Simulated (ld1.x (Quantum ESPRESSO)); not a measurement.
Cutoff test, dysprosium, RRKJ

```json
{
  "Element": "Dy (Z = 66)",
  "Generator": "ld1.x (Quantum ESPRESSO) 7.5",
  "Type": "norm-conserving RRKJ (Kleinman–Bylander form)",
  "Functional": "PBEsol",
  "Relativity": "fully relativistic",
  "Frozen core": "[Kr] 4d10 5s2",
  "Valence charge": "18",
  "Reference configuration": "4f10 5p6 5d1 6s1 6p0",
  "Partial waves": "5p (bound): rc 3.00 bohr; 5d (bound): rc 4.96 bohr; 4f (bound): rc 1.18 bohr; 6s (bound): rc 5.18 bohr",
  "Local potential": "the s channel",
  "Core correction": "a·sin(br)/r model core inside 0.40 bohr",
  "rho0": "0.005"
}
```

Open shells are filled in proportion to 2j + 1 (rel_dist='average').

The pseudo-atom Hamiltonian at the reference potential is diagonalised in spherical Bessel functions j_l(qr) that vanish at 20 bohr, with q² up to the cutoff. All-electron valence levels (Ry): 5p1/2 -2.0552, 6p1/2 -0.0925, 5p3/2 -1.7119, 6p3/2 -0.0785, 5d3/2 -0.0727, 5d5/2 -0.0610, 4f5/2 -0.2156, 4f7/2 -0.1512, 6s -0.2622.

Question: How do the lowest levels (Ry) of each channel move with the cutoff, and are there ghosts?

Answer:

| cutoff (Ry) | p1/2 #1 | p1/2 #2 | p1/2 #3 | p3/2 #1 | p3/2 #2 | d3/2 #1 | d5/2 #1 | f5/2 #1 | f5/2 #2 | f7/2 #1 | f7/2 #2 | s #1 | Σ f·Δε (mRy) |
| --- | --- | --- | --- | --- | --- | --- | --- | --- | --- | --- | --- | --- | --- |
| 8 | -1.9177 | -0.0716 | 0.0440 | -1.6277 | -0.0657 | -0.0727 | -0.0609 | 0.0827 | 0.1991 | 0.0827 | 0.1991 | -0.2621 | 3226.6 |
| 25 | -2.0552 | -0.0730 | 0.0434 | -1.7119 | -0.0668 | -0.0727 | -0.0609 | 0.0827 | 0.1991 | 0.0827 | 0.1991 | -0.2621 | 2614.9 |
| 50 | -2.0552 | -0.0730 | 0.0434 | -1.7119 | -0.0668 | -0.0727 | -0.0609 | 0.0827 | 0.1991 | 0.0827 | 0.1991 | -0.2621 | 2614.9 |
| 100 | -2.0552 | -0.0730 | 0.0434 | -1.7119 | -0.0668 | -0.0727 | -0.0609 | 0.0826 | 0.1986 | 0.0826 | 0.1986 | -0.2621 | 2614.6 |
| 180 | -2.0552 | -0.0730 | 0.0434 | -1.7119 | -0.0668 | -0.0727 | -0.0609 | -0.2133 | 0.0827 | -0.1490 | 0.0828 | -0.2621 | 22.5 |
| 400 | -2.0552 | -0.0730 | 0.0434 | -1.7119 | -0.0668 | -0.0727 | -0.0609 | -0.2156 | 0.0827 | -0.1512 | 0.0828 | -0.2621 | 0.0 |

Result: no extra level below or beside the all-electron valence levels (p1/2, p3/2, d3/2, d5/2, f5/2, f7/2, s tested); 10 mRy is reached at 230 Ry and 1 mRy at 300 Ry.

No test is counted, since the test run did not reproduce the reference configuration.

Timing: the calculation behind this took 6.8 s of wall time on one thread (processor not recorded).
